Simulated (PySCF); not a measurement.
The numbers are results of PBE-D3(BJ)/def2-TZVP // PBE0-D3(BJ)/def2-TZVP run with PySCF, not measurements. Gas-phase values, no solvent. One relaxed conformer stands for a flexible species; it need not be the lowest. Excitations are Tamm–Dancoff values on a coarser integration grid. The basis has no diffuse functions, so Rydberg states are missing or too high.

Reference species (SMILES): `C=CC[SiH3]` (C–C–C–Si torsion 106°) (neutral, multiplicity 1).

The T1 excitation (TDA) is 4.33 eV. The brightest of the four lowest singlets (TDA) comes out as 6.70 eV.

Changed species: `C/C=[SiH]\C`.

### Question
Predict the effect on the T1 excitation (TDA) and brightest of the four lowest singlets (TDA).

### Answer
the T1 excitation (TDA) decreases by 1.61 eV, to 2.72 eV; the brightest of the four lowest singlets (TDA) decreases by 1.31 eV, to 5.39 eV.
